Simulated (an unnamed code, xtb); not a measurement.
# Two isomers of C3H4F3NO

Structure a: `N[C@@]1(C(F)(F)F)CO1`, a singlet. Structure b: `N[C@@H]1O[C@@H]1C(F)(F)F`, a singlet. Both are isolated molecules in the gas phase, relaxed with B3LYP-D3(BJ)/def2-SVP; the shapes shown needn't be the lowest conformers.

a (Å):

```yaml
atoms:
  - { symbol: C, position_ang: [-0.8426, -0.1450, -0.4773] }
  - { symbol: C, position_ang: [0.6791, -0.1314, -0.4124] }
  - { symbol: C, position_ang: [-1.5081, -1.0880, -1.3864] }
  - { symbol: F, position_ang: [1.1265, 1.1183, -0.1952] }
  - { symbol: F, position_ang: [1.1012, -0.8929, 0.6172] }
  - { symbol: F, position_ang: [1.2580, -0.5906, -1.5254] }
  - { symbol: N, position_ang: [-1.5173, 0.3280, 0.6772] }
  - { symbol: O, position_ang: [-1.3426, 0.2859, -1.7216] }
  - { symbol: H, position_ang: [-1.1747, 1.2512, 0.9449] }
  - { symbol: H, position_ang: [-1.3790, -0.3019, 1.4662] }
  - { symbol: H, position_ang: [-0.9169, -1.7950, -1.9796] }
  - { symbol: H, position_ang: [-2.5296, -1.3903, -1.1288] }
```

b (Å):

```yaml
atoms:
  - { symbol: C, position_ang: [0.0829, -0.4673, 0.4994] }
  - { symbol: C, position_ang: [-0.5260, -1.1407, -0.6536] }
  - { symbol: C, position_ang: [-1.4857, -0.4681, -1.6090] }
  - { symbol: F, position_ang: [-1.2649, 0.8530, -1.7407] }
  - { symbol: F, position_ang: [-2.7478, -0.6330, -1.1832] }
  - { symbol: F, position_ang: [-1.3929, -1.0103, -2.8314] }
  - { symbol: N, position_ang: [-0.2100, 0.8391, 0.9111] }
  - { symbol: O, position_ang: [0.8300, -0.7413, -0.7147] }
  - { symbol: H, position_ang: [-0.4467, 1.4602, 0.1424] }
  - { symbol: H, position_ang: [0.5471, 1.2418, 1.4592] }
  - { symbol: H, position_ang: [0.3851, -1.1155, 1.3321] }
  - { symbol: H, position_ang: [-0.7206, -2.2233, -0.6194] }
```

Runs give these differences E(b) − E(a): GFN2-xTB −2.07 kcal/mol; HF/STO-3G −1.82 kcal/mol (at GFN2-xTB geometries); r2SCAN-D4/def2-SVP −1.17 kcal/mol (at GFN2-xTB geometries).

Problem. Estimate E(b) − E(a) at the level CCSD(T)/def2-SVP + ΔMP2/def2-TZVPP.

Solution. Too close to call at this level: CCSD(T)/def2-SVP + ΔMP2/def2-TZVPP gives E(b) − E(a) = −0.81 kcal/mol.

The same difference at several levels:

| level | geometry | E(b) − E(a) (kcal/mol) | departure from the last row (kcal/mol) | job, with rough time for the two |
| --- | --- | --- | --- | --- |
| GFN2-xTB | GFN2-xTB | −2.07 | −1.26 | optimisation |
| HF/STO-3G | GFN2-xTB | −1.82 | −1.01 | single point, 0.38 s |
| r2SCAN-D4/def2-SVP | GFN2-xTB | −1.17 | −0.36 | single point, 2.7 s |
| B3LYP-D3(BJ)/def2-SVP | B3LYP-D3(BJ)/def2-SVP | −1.21 | −0.40 | optimisation, 40 s |
| HF/def2-SVP | B3LYP-D3(BJ)/def2-SVP | −0.21 | +0.60 | part of the CCSD(T) run |
| MP2/def2-SVP | B3LYP-D3(BJ)/def2-SVP | +0.14 | +0.95 | part of the CCSD(T) run |
| CCSD(T)/def2-SVP | B3LYP-D3(BJ)/def2-SVP | +0.26 | +1.07 | single point |
| CCSD(T)/def2-SVP + ΔMP2/def2-TZVPP | B3LYP-D3(BJ)/def2-SVP | −0.81 |  | single point, 44 s |

As drawn, both hold the same kinds of bond in the same numbers.

The largest departure from CCSD(T)/def2-SVP + ΔMP2/def2-TZVPP is that of GFN2-xTB, 1.26 kcal/mol. The last row adds to CCSD(T) the change of the MP2 difference between the two basis sets, here −1.07 kcal/mol.

With thermal terms from frequencies at re-optimised GFN2-xTB minima (ideal gas, soft modes damped towards free rotors, one conformer each, 298.15 K, 1 atm): on the last row, ΔE + ΔZPE = −0.30, ΔH = −0.50, ΔG = −0.14 kcal/mol.

The correlated steps freeze 8 core orbitals. Programs: unnamed code, xtb 6.7.1; the last row on 2 threads of Intel(R) Xeon(R) 6975P-C (Granite Rapids) on a shared host.
